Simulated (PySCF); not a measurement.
- geometry: PBE0-D3(BJ)/def2-SVP
- shielding tensors at PBE0/pcSseg-1 (GIAO)
- run in PySCF 2.14
- no solvent, averaged over atoms made equivalent by symmetry, fast rotation or ring inversion, no relativistic terms, single conformer

Referencing at the same level of theory: TMS for $^{1}$H (σ = 31.27 ppm) and $^{13}$C (σ = 184.41 ppm). Carbons bonded to boron are broad in practice. Shifts are as computed. Against solution values, carbons near 30 ppm lie about +2 ppm off and those near 130 ppm about +5 ppm; carbons on Br a further +13 ppm. Of 1313 compounds with measured shifts, 239 miss one by over three times the rms of a fit or turn the order of signals round; such compounds aren't used in these exercises. Spin–orbit coupling, which shields carbons bonded to Br, is absent. OH and NH positions are gas-phase values without hydrogen bonding to other molecules.

Problem. Order these molecules by the shift of their most shielded carbon-bound hydrogen, lowest δ first.
A. FB(F)c1cccc(Br)c1
B. BNBC(C)C
C. CN(C)c1occ([SiH3])p1
D. BN(B)C(C)C

Solution. B (0.76 ppm, hydrogen on an sp3 CH bonded to B), D (1.27 ppm, hydrogen on a methyl carbon), C (2.91 ppm, hydrogen on a methyl carbon bonded to N), A (7.50 ppm, hydrogen on an aromatic CH).

Problem. Order these molecules by the shift of their most shielded carbon, lowest δ first.
A. FB(F)c1cccc(Br)c1
B. CN(C)c1occ([SiH3])p1
C. BN(B)C(C)C
D. BNBC(C)C

Solution. D (18.9 ppm, methyl carbon), C (27.3 ppm, methyl carbon), B (38.5 ppm, methyl carbon bonded to N), A (130.0 ppm, substituted aromatic carbon).

Problem. How many $^{13}$C and $^{1}$H signals does each give (equivalence by symmetry and fast rotation, but not about amide C–N or C=N bonds)? `CN(C)c1occ([SiH3])p1`, `FB(F)c1cccc(Br)c1`, `BNBC(C)C`, `BN(B)C(C)C`

Solution. CN(C)c1occ([SiH3])p1: 4 C, 3 H; FB(F)c1cccc(Br)c1: 6 C, 4 H; BNBC(C)C: 2 C, 5 H; BN(B)C(C)C: 2 C, 3 H.

Cost: 4 timed runs behind this (PBE0/pcSseg-1 NMR shielding; inputs of 14 to 19 atoms) took 12 to 47 s of wall time each, on one thread of Arm Neoverse V2 or Intel Xeon Platinum 8488C. The hosts were shared with other jobs, which can slow a run.
